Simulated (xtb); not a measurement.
xtb input (GFN2-xTB):

```bash
xtb mol.xyz --gfn 2 --sp --chrg 0 --uhf 2
```
mol.xyz:
```
6

C     -1.14981457    -0.05477791    -0.04502006
Si     0.54785519     0.02610017     0.02145083
H     -1.76847219     0.83159725    -0.09957680
H     -1.68390593    -0.99607076    -0.03559828
H      1.39794796    -1.17454559     0.09584332
H      1.28334497     1.30228411     0.00914054
```

End of the output:

```
         :::::::::::::::::::::::::::::::::::::::::::::::::::::
         ::                     SUMMARY                     ::
         :::::::::::::::::::::::::::::::::::::::::::::::::::::
         :: total energy              -5.710928393504 Eh    ::
         :: gradient norm              0.209957752737 Eh/a0 ::
         :: HOMO-LUMO gap              2.341829675468 eV    ::
         ::.................................................::
         :: SCC energy                -5.810945157691 Eh    ::
         :: -> isotropic ES            0.004716463105 Eh    ::
         :: -> anisotropic ES          0.002555304967 Eh    ::
         :: -> anisotropic XC          0.007059728620 Eh    ::
         :: -> dispersion             -0.002340597008 Eh    ::
         :: repulsion energy           0.100016764187 Eh    ::
         :: add. restraining           0.000000000000 Eh    ::
         :: total charge               0.000000000000 e     ::
         :::::::::::::::::::::::::::::::::::::::::::::::::::::

           -------------------------------------------------
          |                Property Printout                |
           -------------------------------------------------

    * Orbital Energies and Occupations

         #    Occupation            Energy/Eh            Energy/eV
      -------------------------------------------------------------
         1        2.0000           -0.6846734             -18.6309
         2        2.0000           -0.5552728             -15.1097
         3        2.0000           -0.4864947             -13.2382
         4        2.0000           -0.4260536             -11.5935
         5        2.0000           -0.4096398             -11.1469
         6        1.0000           -0.3672022              -9.9921
         7        1.0000           -0.2216560              -6.0316 (HOMO)
         8                         -0.1355954              -3.6897 (LUMO)
         9                         -0.1281801              -3.4880
        10                         -0.1180428              -3.2121
        11                         -0.0709870              -1.9317
        12                          0.0192201               0.5230
        13                          0.1726388               4.6977
Note: The following floating-point exceptions are signalling: IEEE_DENORMAL
normal termination of xtb
        14                          0.2772965               7.5456
        15                          0.5827768              15.8582
        16                          0.7300908              19.8668
        17                          0.8286539              22.5488
      -------------------------------------------------------------
                  HL-Gap            0.0860607 Eh            2.3418 eV
             Fermi-level           -0.2835233 Eh           -7.7151 eV

     #   Z          covCN         q      C6AA      α(0)
     1   6 C        2.738    -0.138    31.518     9.192
     2  14 Si       2.719     0.239   186.827    30.019
     3   1 H        0.925     0.038     2.469     2.457
     4   1 H        0.925     0.038     2.469     2.457
     5   1 H        0.916    -0.089     5.189     3.563
     6   1 H        0.916    -0.089     5.189     3.563

 Mol. C6AA /au·bohr⁶  :        712.826288
 Mol. C8AA /au·bohr⁸  :      29232.423459
 Mol. α(0) /au        :         51.250700

Wiberg/Mayer (AO) data.
largest (>0.10) Wiberg bond orders for each atom

 ---------------------------------------------------------------------------
     #   Z sym  total        # sym  WBO       # sym  WBO       # sym  WBO
 ---------------------------------------------------------------------------
     1   6 C    3.122 --     2 Si   1.041     4 H    0.990     3 H    0.990
     2  14 Si   2.821 --     1 C    1.041     5 H    0.884     6 H    0.884
     3   1 H    0.999 --     1 C    0.990
     4   1 H    0.999 --     1 C    0.990
     5   1 H    0.992 --     2 Si   0.884
     6   1 H    0.992 --     2 Si   0.884
 ---------------------------------------------------------------------------

Topologies differ in total number of bonds
Writing topology from bond orders to xtbtopo.mol

molecular dipole:
                 x           y           z       tot (Debye)
 q only:       -0.153      -0.007      -0.006
   full:       -0.678      -0.032      -0.027       1.726
molecular quadrupole (traceless):
                xx          xy          yy          xz          yz          zz
 q only:       -0.346       0.000      -0.384      -0.044       0.037       0.730
  q+dip:       -0.530      -0.087       1.354       0.015      -0.076      -0.824
   full:       -0.742      -0.070       0.749      -0.028      -0.028      -0.007

           -------------------------------------------------
          | TOTAL ENERGY               -5.710928393504 Eh   |
          | GRADIENT NORM               0.209957752737 Eh/α |
          | HOMO-LUMO GAP               2.341829675468 eV   |
           -------------------------------------------------

------------------------------------------------------------------------
------------------------------------------------------------------------
 total:
 SCF:
```
